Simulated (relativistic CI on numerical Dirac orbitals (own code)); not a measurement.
**Inner-shell lines of Se¹⁷⁺**

Method of calculation: Dirac-Coulomb-Breit CI, orbitals from a KLI potential per configuration, QED by a radiative potential, valence Slater integrals scaled by 0.85 (own radial code, finite nucleus).

CI space (outside the closed core 1s2 2p6): 2s2.3s2.3p5, 2s.3s2.3p6, 2s.3s2.3p5.4p, 2s2.3s.3p6, 2s.3s.3p6.4p. Levels of other configurations are missing.

The table holds the strongest lines. The upper levels have an inner-shell vacancy. Auger decay, open to those above the ionisation limit, is not computed, and radiative decays to configurations outside the model are missing too. Absolute energies can be off by a few tenths of a per cent, so close lines can change order. LS names give the leading component, which can be well under half, for lower levels too. Brackets number the levels in order of energy.

| λ (Å) | Upper | Lower | A (s⁻¹) | gA (s⁻¹) |
| --- | --- | --- | --- | --- |
| 7.74589 | 2s.3s2.3p6 2S_1/2 [4] | 2s2.3s2.3p5 2P°_1/2 [2] | 1.11e+13 | 2.22e+13 |
| 7.70641 | 2s.3s2.3p6 2S_1/2 [4] | 2s2.3s2.3p5 2P°_3/2 [1] | 2.05e+13 | 4.10e+13 |
| 6.3281 | 2s.3s.3p6.4p 4P°_3/2 [24] | 2s2.3s.3p6 2S_1/2 [3] | 1.06e+12 | 4.23e+12 |
| 6.31703 | 2s.3s.3p6.4p 2P°_3/2 [26] | 2s2.3s.3p6 2S_1/2 [3] | 3.78e+12 | 1.51e+13 |
| 6.31571 | 2s.3s.3p6.4p 2P°_1/2 [27] | 2s2.3s.3p6 2S_1/2 [3] | 4.66e+12 | 9.32e+12 |
| 6.31565 | 2s.3s2.3p5.4p 4D_5/2 [6] | 2s2.3s2.3p5 2P°_3/2 [1] | 1.73e+12 | 1.04e+13 |
| 6.31347 | 2s.3s2.3p5.4p 2S_1/2 [7] | 2s2.3s2.3p5 2P°_3/2 [1] | 4.28e+12 | 8.55e+12 |
| 6.31117 | 2s.3s2.3p5.4p 2D_3/2 [17] | 2s2.3s2.3p5 2P°_1/2 [2] | 1.87e+12 | 7.50e+12 |
| 6.30555 | 2s.3s2.3p5.4p 2P_3/2 [10] | 2s2.3s2.3p5 2P°_3/2 [1] | 3.38e+12 | 1.35e+13 |
| 6.30477 | 2s.3s2.3p5.4p 4P_3/2 [18] | 2s2.3s2.3p5 2P°_1/2 [2] | 1.30e+12 | 5.21e+12 |
| 6.30457 | 2s.3s2.3p5.4p 2D_5/2 [11] | 2s2.3s2.3p5 2P°_3/2 [1] | 4.04e+12 | 2.43e+13 |
| 6.30441 | 2s.3s2.3p5.4p 2P_1/2 [12] | 2s2.3s2.3p5 2P°_3/2 [1] | 1.27e+12 | 2.53e+12 |
| 6.30189 | 2s.3s2.3p5.4p 4P_5/2 [13] | 2s2.3s2.3p5 2P°_3/2 [1] | 8.43e+11 | 5.06e+12 |
| 6.301 | 2s.3s2.3p5.4p 2P_1/2 [20] | 2s2.3s2.3p5 2P°_1/2 [2] | 4.92e+12 | 9.84e+12 |
| 6.30017 | 2s.3s2.3p5.4p 2P_3/2 [21] | 2s2.3s2.3p5 2P°_1/2 [2] | 3.42e+12 | 1.37e+13 |
| 6.29984 | 2s.3s.3p6.4p 2P°_1/2 [28] | 2s2.3s.3p6 2S_1/2 [3] | 1.57e+12 | 3.15e+12 |
| 6.29896 | 2s.3s2.3p5.4p 2P_3/2 [14] | 2s2.3s2.3p5 2P°_3/2 [1] | 3.04e+12 | 1.22e+13 |
| 6.29174 | 2s.3s2.3p5.4p 4P_1/2 [15] | 2s2.3s2.3p5 2P°_3/2 [1] | 9.71e+11 | 1.94e+12 |
| 6.29092 | 2s.3s.3p6.4p 2P°_3/2 [29] | 2s2.3s.3p6 2S_1/2 [3] | 1.60e+12 | 6.42e+12 |
| 6.29074 | 2s.3s2.3p5.4p 2S_1/2 [22] | 2s2.3s2.3p5 2P°_1/2 [2] | 1.22e+12 | 2.44e+12 |

Cost: the calculation behind this took 0.14 s of wall time on one thread (processor not recorded).
